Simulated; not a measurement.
Consider the ligand exchange at the Si–N bond: `[SiH3]N1BC1` + `OB(O)O` → `OB(O)O[SiH3]` + `B1CN1`.

Computed with an electronic-structure code on PBE0-D4/def2-TZVP structures; ΔE is electronic, products minus reactants. CCSD(T)/CBS is the MP2 limit (def2-TZVPP, def2-QZVPP) plus CCSD(T) − MP2 in def2-TZVPP, frozen cores. This one scheme is used for every species. Functionals use def2-TZVPP. B3LYP here is the variant with VWN-RPA as its local correlation; programs differ in this. Each species was taken in one conformer, which may not be the lowest.

```csv
level,ΔE (kJ/mol)
r2SCAN-D4,-16.9
PBE0-D4,-14.8
B3LYP-D4,-17.8
PBE0,-15.5
B3LYP,-19.2
MP2/def2-TZVPP,-15.0
CCSD(T)/def2-TZVPP,-17.1
MP2/def2-QZVPP,-15.6
```

Question: What does CCSD(T)/CBS give? (Best estimate.)

Answer: The calculation gave: -17.6 kJ/mol. The listed levels differ from it by 0.7, 2.8, -0.2, 2.1, -1.6, 2.6, 0.5, 2.0 kJ/mol.

Largest T1 diagnostic among the species: 0.013.

In def2-TZVPP, CCSD(T) changes the Hartree–Fock value by +4.5 kJ/mol (the triples alone add +1.1 kJ/mol) and MP2 changes it by +6.6 kJ/mol.

CCSD(T)/CBS has its own doubt, a few kJ/mol and more with outer-core shells, so smaller differences from it don't rank the levels.

Wall times of runs on species here (7 to 10 atoms): PBE0-D4/def2-TZVPP single point (4 runs), 1.1 to 2.5 s each on 2 to 4 threads; CCSD(T)/def2-QZVPP single point (2 runs), 11 s to 8.6 min each on 2 threads, plus one NVIDIA H100 GPU for one of the runs. They ran on various AMD EPYC, Arm Neoverse and Intel Xeon processors. The hosts and some GPUs were shared, and the program was a development build.
